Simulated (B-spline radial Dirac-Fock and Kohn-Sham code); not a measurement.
## Magnetic form factor of the 5f shell of Es¹³⁺

System: the Es¹³⁺ ion, configuration [Xe] 4f14 5d10 5f4 6s2 6p2.

Calculated with a radial finite-basis atomic code, using Dirac-Fock densities. ⟨j_K⟩ is the integral of the 5f radial density with the spherical Bessel function j_K(4πsr), s = sin θ/λ.

```csv
s (Å⁻¹),⟨j0⟩,⟨j2⟩,⟨j4⟩,⟨j6⟩
0,1.0000,0.0000,0.0000,0.0000
0.05,0.9837,0.0065,0.0000,0.0000
0.1,0.9363,0.0252,0.0002,0.0000
0.15,0.8619,0.0536,0.0012,0.0000
0.2,0.7667,0.0885,0.0035,0.0001
0.25,0.6583,0.1257,0.0078,0.0003
0.3,0.5444,0.1613,0.0145,0.0008
0.35,0.4321,0.1919,0.0239,0.0018
0.4,0.3273,0.2150,0.0356,0.0034
0.45,0.2344,0.2292,0.0490,0.0060
0.5,0.1559,0.2342,0.0634,0.0096
0.6,0.0449,0.2197,0.0913,0.0199
0.7,-0.0113,0.1821,0.1125,0.0335
0.8,-0.0280,0.1350,0.1229,0.0483
0.9,-0.0220,0.0893,0.1223,0.0617
1,-0.0062,0.0514,0.1126,0.0718
1.1,0.0108,0.0239,0.0971,0.0775
1.2,0.0247,0.0062,0.0788,0.0787
1.4,0.0380,-0.0063,0.0436,0.0701
1.6,0.0360,-0.0022,0.0181,0.0535
```

Radial moments of the shell: ⟨r²⟩ = 0.8911, ⟨r⁴⟩ = 1.223, ⟨r⁶⟩ = 2.392 in powers of bohr.
